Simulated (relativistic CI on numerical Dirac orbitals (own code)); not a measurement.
Forbidden lines of At26+

Calculated at this level of theory: Dirac-Coulomb-Breit CI, KLI orbitals optimised for each configuration, model QED, unscaled Slater integrals (own radial code, finite nucleus).

Configuration list (outside the closed core [Ar] 3d10): 4s2 4p6 4d10 4f13, 4s2 4p6 4d10 4f12 5s, 4s2 4p6 4d10 4f11 5s2, 4s2 4p6 4d10 4f12 5p, 4s2 4p6 4d9 4f14, 4s2 4p6 4d10 4f11 5s 5p, 4s2 4p6 4d10 4f11 5p2, 4s2 4p6 4d10 4f11 5s 5d, 4s2 4p6 4d10 4f12 5d, 4s2 4p6 4d10 4f11 5p 5d, 4s2 4p5 4d10 4f14, 4s2 4p6 4d9 4f12 5s2, 4s2 4p6 4d9 4f13 5s, 4s2 4p6 4d10 4f12 5f, 4s2 4p6 4d10 4f12 6s, 4s2 4p6 4d9 4f12 5s 5p, 4s2 4p6 4d10 4f11 5d2, 4s2 4p6 4d10 4f12 6p, 4s2 4p6 4d9 4f13 5p, 4s2 4p6 4d9 4f12 5p2, 4s2 4p6 4d10 4f12 5g, 4s 4p6 4d10 4f14, 4s2 4p6 4d8 4f14 5s, 4s2 4p6 4d10 4f12 6d, 4s2 4p5 4d10 4f12 5s2, 4s2 4p6 4d10 4f12 6f, 4s2 4p6 4d8 4f13 5s2, 4s2 4p6 4d8 4f14 5p, 4s2 4p6 4d10 4f12 7s, 4s2 4p6 4d10 4f12 7p, 4s2 4p6 4d8 4f14 5d, 4s2 4p5 4d10 4f13 5s, 4s2 4p5 4d9 4f14 5s, 4s 4p6 4d10 4f13 5s. Levels of other configurations are missing.

```
λ vac (Å)                                  Lower                                  Upper  Type   A (s⁻¹)        gf  Branching (%)
   228.52     4s2 4p6 4d10 4f12 5p 2I°_13/2 [28]    4s2 4p6 4d10 4f11 5s2 2L°_17/2 [97]    E2  5.95e+01  8.38e-09            n/a
   303.82  4s2 4p6 4d10 4f11 5s 5p 4K_17/2 [138]  4s2 4p6 4d10 4f11 5s 5p 6K_19/2 [300]    M1  3.80e+05  1.05e-04           15.9
   739.11    4s2 4p6 4d10 4f11 5s2 4I°_15/2 [51]    4s2 4p6 4d10 4f11 5s2 2L°_17/2 [97]    M1  1.16e+02  1.71e-07            n/a
   747.66       4s2 4p6 4d10 4f12 5s 4P_1/2 [16]       4s2 4p6 4d10 4f12 5s 2S_1/2 [26]    M1  3.68e+02  6.16e-08            2.3
   749.85       4s2 4p6 4d10 4f12 5s 4F_3/2 [17]       4s2 4p6 4d10 4f12 5s 2S_1/2 [26]    M1  6.46e+02  1.09e-07            4.0
   836.37       4s2 4p6 4d10 4f12 5s 4H_13/2 [3]      4s2 4p6 4d10 4f12 5s 2I_11/2 [20]    M1  3.68e+01  4.63e-08            2.7
   838.48       4s2 4p6 4d10 4f12 5s 4H_13/2 [3]      4s2 4p6 4d10 4f12 5s 2I_13/2 [19]    M1  1.34e+03  1.97e-06           87.9
   885.78       4s2 4p6 4d10 4f12 5s 4P_3/2 [22]       4s2 4p6 4d10 4f12 5s 2S_1/2 [26]    M1  1.01e+04  2.39e-06           63.2
   919.96       4s2 4p6 4d10 4f12 5s 2H_11/2 [4]      4s2 4p6 4d10 4f12 5s 2I_11/2 [20]    M1  1.19e+03  1.81e-06           86.1
   974.20       4s2 4p6 4d10 4f12 5s 2P_1/2 [23]       4s2 4p6 4d10 4f12 5s 2S_1/2 [26]    M1  4.68e+03  1.33e-06           29.1
   1046.8    4s2 4p6 4d10 4f11 5s2 4I°_15/2 [51]    4s2 4p6 4d10 4f11 5s2 2K°_15/2 [70]    M1  2.88e+03  7.58e-06            2.1
   1151.4        4s2 4p6 4d10 4f12 5s 2D_3/2 [7]       4s2 4p6 4d10 4f12 5s 2P_1/2 [23]    M1  1.45e+03  5.77e-07           73.3
   1197.7       4s2 4p6 4d10 4f12 5s 4F_5/2 [13]       4s2 4p6 4d10 4f12 5s 2D_3/2 [25]    M1  3.92e+03  3.38e-06           26.8
   1316.0        4s2 4p6 4d10 4f12 5s 2D_5/2 [8]       4s2 4p6 4d10 4f12 5s 4P_3/2 [22]    M1  1.77e+03  1.84e-06           61.0
   1549.3        4s2 4p6 4d10 4f12 5s 4H_9/2 [9]      4s2 4p6 4d10 4f12 5s 2I_11/2 [20]    M1  1.32e+02  5.71e-07            9.6
   1576.2      4s2 4p6 4d10 4f12 5s 4H_11/2 [10]       4s2 4p6 4d10 4f12 5s 2H_9/2 [21]    M1  4.55e+03  1.69e-05           64.0
   1599.5      4s2 4p6 4d10 4f12 5s 4H_11/2 [10]      4s2 4p6 4d10 4f12 5s 2I_13/2 [19]    M1  1.83e+02  9.80e-07           12.0
   1710.4       4s2 4p6 4d10 4f12 5s 2H_11/2 [4]       4s2 4p6 4d10 4f12 5s 2G_9/2 [12]    M1  4.33e+02  1.90e-06            3.8
   1762.3       4s2 4p6 4d10 4f12 5s 4H_13/2 [3]      4s2 4p6 4d10 4f12 5s 4H_11/2 [10]    M1  3.56e+03  1.99e-05           96.4
   1780.7        4s2 4p6 4d10 4f12 5s 4F_9/2 [5]       4s2 4p6 4d10 4f12 5s 2G_9/2 [12]    M1  1.39e+03  6.62e-06           12.2
   1781.2        4s2 4p6 4d10 4f12 5s 2D_3/2 [7]       4s2 4p6 4d10 4f12 5s 4F_3/2 [17]    M1  1.81e+03  3.44e-06            8.5
   1793.7        4s2 4p6 4d10 4f12 5s 2D_3/2 [7]       4s2 4p6 4d10 4f12 5s 4P_1/2 [16]    M1  5.14e+01  4.96e-08            n/a
   1856.4          4s2 4p6 4d10 4f13 2F°_7/2 [1]          4s2 4p6 4d10 4f13 2F°_5/2 [2]    M1  2.40e+03  7.44e-06          100.0
   1858.9        4s2 4p6 4d10 4f12 5s 2D_5/2 [8]       4s2 4p6 4d10 4f12 5s 4P_5/2 [15]    M1  1.55e+03  4.82e-06           12.6
   1868.0        4s2 4p6 4d10 4f12 5s 2G_7/2 [6]       4s2 4p6 4d10 4f12 5s 4F_5/2 [13]    M1  2.36e+03  7.40e-06            3.4
   1962.8       4s2 4p6 4d10 4f12 5s 4F_3/2 [17]       4s2 4p6 4d10 4f12 5s 2D_3/2 [25]    M1  1.54e+03  3.55e-06           10.5
   1966.3       4s2 4p6 4d10 4f12 5s 2G_9/2 [12]       4s2 4p6 4d10 4f12 5s 2H_9/2 [21]    M1  9.95e+02  5.77e-06           14.0
   2075.6    4s2 4p6 4d10 4f11 5s2 4I°_15/2 [51]    4s2 4p6 4d10 4f11 5s2 4I°_13/2 [56]    M1  3.82e+03  3.45e-05            8.0
   2264.8       4s2 4p6 4d10 4f12 5s 2H_11/2 [4]        4s2 4p6 4d10 4f12 5s 4H_9/2 [9]    M1  2.60e+03  2.00e-05           89.6
   2295.0        4s2 4p6 4d10 4f12 5s 4F_9/2 [5]      4s2 4p6 4d10 4f12 5s 4H_11/2 [10]    M1  8.82e+01  8.36e-07            2.4
   2389.6        4s2 4p6 4d10 4f12 5s 4F_9/2 [5]        4s2 4p6 4d10 4f12 5s 4H_9/2 [9]    M1  9.96e+01  8.53e-07            3.4
   2514.5    4s2 4p6 4d10 4f11 5s2 2K°_15/2 [70]    4s2 4p6 4d10 4f11 5s2 2L°_17/2 [97]    M1  1.10e+02  1.88e-06            n/a
   2842.9        4s2 4p6 4d10 4f12 5s 2G_7/2 [6]        4s2 4p6 4d10 4f12 5s 4H_9/2 [9]    M1  7.72e+01  9.35e-07            2.7
   3072.9       4s2 4p6 4d10 4f12 5s 4F_5/2 [13]       4s2 4p6 4d10 4f12 5s 4F_3/2 [17]    M1  6.66e+02  3.77e-06            3.1
   3215.2       4s2 4p6 4d10 4f12 5s 4P_1/2 [16]       4s2 4p6 4d10 4f12 5s 2P_1/2 [23]    M1  1.97e+02  6.11e-07            9.9
   3256.0       4s2 4p6 4d10 4f12 5s 4F_3/2 [17]       4s2 4p6 4d10 4f12 5s 2P_1/2 [23]    M1  3.31e+02  1.05e-06           16.7
   4506.4       4s2 4p6 4d10 4f12 5s 4P_5/2 [15]       4s2 4p6 4d10 4f12 5s 4P_3/2 [22]    M1  7.40e+01  9.02e-07            2.5
   4794.9       4s2 4p6 4d10 4f12 5s 4P_1/2 [16]       4s2 4p6 4d10 4f12 5s 4P_3/2 [22]    M1  1.29e+02  1.78e-06            4.5
   4886.1       4s2 4p6 4d10 4f12 5s 4F_3/2 [17]       4s2 4p6 4d10 4f12 5s 4P_3/2 [22]    M1  8.01e+01  1.15e-06            2.8
   9204.3       4s2 4p6 4d10 4f12 5s 4H_13/2 [3]       4s2 4p6 4d10 4f12 5s 2H_11/2 [4]    M1  2.07e+01  3.15e-06            n/a
```

Terms are leading LS components. Brackets give the number of a level in order of energy, since labels repeat. The list gives strong lines, with weight on those to low levels, among the lowest 400 of 9995 levels, so that lines to higher ones, which can be the strongest, are missing. Levels whose partners in the same complex of configurations lie outside the list can be far off, and so can their lines. Rates are taken at the computed energies, electric ones in the length gauge.

At this charge transitions that keep the count of f electrons are usually good to a few per cent. Terms inside the open d or f shell come out 10 to 20 % too wide with unscaled integrals. Levels that differ in their count of f electrons can be misplaced by several ten thousand cm⁻¹, since the correlation energy of f electrons is missing or only estimated; rates across such gaps can be off by orders of magnitude.

Problem. From the table, what is the radiative lifetime of 4s2 4p6 4d10 4f12 5s 2S_1/2?

Solution. The listed rates from this level add up to about 1.58e+04 s⁻¹, 99 % of its decay; with all channels τ = 6.22e-05 s.

LS names give the leading component of a level, which can be under half, so a name can repeat, a term be missing and a line seem to break the LS rules.

Run time: the run behind this needed 23 s of wall time on one thread (processor not recorded).
